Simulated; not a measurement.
Geometry (Å), basis 6-31G*:
```xyz
17

C      2.62354    -0.07648    -0.62402
C      1.13920     0.28693    -0.66902
C      0.33195    -0.26908     0.51362
C     -1.15402     0.08277     0.49110
C     -1.77381     0.99377     1.27084
C     -1.92997    -0.71640    -0.54593
H      3.08550     0.29062     0.29771
H      3.18039     0.34716    -1.46706
H      2.76223    -1.16194    -0.64533
H      0.70747    -0.07308    -1.60848
H      1.02401     1.37533    -0.67561
H      0.48081    -1.36486     0.52888
H      0.76811     0.12054     1.43945
H     -1.01293     1.43873     1.95975
H     -2.97952    -0.42390    -0.49863
H     -1.86075    -1.80406    -0.37339
H     -1.57667    -0.55362    -1.57688
```

Output of a run of the program:

```
WARN dft: RAYON_NUM_THREADS=12 ignored (pool sized by the plan → 12); use --threads N
Functional definition: HF
integrals: 0.19 GiB planned
1216 factors; integrals over basis functions are off by at most 6.8e-4 eV
0.46 GiB of device memory are held for the factors and their scratch space
mean field: 0.47 GiB planned
mean field evaluation 1: about -6349.0069 eV, gradient 3.6e1 eV
mean field evaluation 2: about -6349.0091 eV, gradient 3.6e1 eV
mean field evaluation 4: about -6353.2558 eV, gradient 4.9e0 eV
mean field evaluation 8: about -6353.3673 eV, gradient 2.3e-1 eV
mean field evaluation 16: about -6353.3574 eV, gradient 1.6e0 eV
mean field -6353.36767638 eV, -233.4819556396 hartree, gradient 5.0e-6 eV, S^2 0.000000; 0 other end points of the search recorded, 0 dependent functions left out
6 core orbitals not correlated
reference -6353.36767638 eV, -233.4819556396 hartree; 18, 18 occupied and 88, 88 virtual orbitals, 1216 factors
second order -21.33878301 eV of doubles, -0.00000000 eV of singles
coupled cluster: 2.29 GiB planned
cycle   1  -22.40725139 eV  change    -1.1e0 eV  update   1.1e-1
cycle   2  -23.09502205 eV  change   -6.9e-1 eV  update   3.3e-2
cycle   3  -23.21504827 eV  change   -1.2e-1 eV  update   1.4e-2
cycle   4  -23.21810996 eV  change   -3.1e-3 eV  update   4.4e-3
cycle   5  -23.21819647 eV  change   -8.7e-5 eV  update   2.1e-3
cycle   6  -23.21770773 eV  change    4.9e-4 eV  update   7.4e-4
cycle   7  -23.21733402 eV  change    3.7e-4 eV  update   3.0e-4
cycle   8  -23.21726210 eV  change    7.2e-5 eV  update   1.1e-4
cycle   9  -23.21725973 eV  change    2.4e-6 eV  update   4.3e-5
perturbative correction -0.79124416 eV, -0.0290776867 hartree
Total energy: -6377.37618027 eV, -234.3642518842 hartree
```

Question: Write an input that produces this run.

Answer: This is not unique; one that fits is 
Input:
```yaml
crystal:
  periodic: [false, false, false]
  atoms:
    - {symbol: C, position_ang: [2.62354131, -0.07648354, -0.62401741]}
    - {symbol: C, position_ang: [1.13919953, 0.28693350, -0.66902059]}
    - {symbol: C, position_ang: [0.33194608, -0.26907549, 0.51362469]}
    - {symbol: C, position_ang: [-1.15402277, 0.08276627, 0.49109654]}
    - {symbol: C, position_ang: [-1.77380583, 0.99377239, 1.27084056]}
    - {symbol: C, position_ang: [-1.92996567, -0.71640079, -0.54592594]}
    - {symbol: H, position_ang: [3.08549782, 0.29062395, 0.29771044]}
    - {symbol: H, position_ang: [3.18039366, 0.34716136, -1.46706227]}
    - {symbol: H, position_ang: [2.76222977, -1.16194183, -0.64532784]}
    - {symbol: H, position_ang: [0.70746977, -0.07308123, -1.60848072]}
    - {symbol: H, position_ang: [1.02400676, 1.37533049, -0.67560707]}
    - {symbol: H, position_ang: [0.48080785, -1.36486480, 0.52887713]}
    - {symbol: H, position_ang: [0.76811436, 0.12054472, 1.43944894]}
    - {symbol: H, position_ang: [-1.01292965, 1.43872784, 1.95975301]}
    - {symbol: H, position_ang: [-2.97952325, -0.42389926, -0.49862897]}
    - {symbol: H, position_ang: [-1.86075003, -1.80405817, -0.37339295]}
    - {symbol: H, position_ang: [-1.57667287, -0.55361732, -1.57687699]}
basis:
  gaussian:
    orbitals: 6-31G*
total_charge: -1
magnetization: {spin_polarized: false}
correlation: {method: ccsd_t, electrons: outside_noble_gas}
```
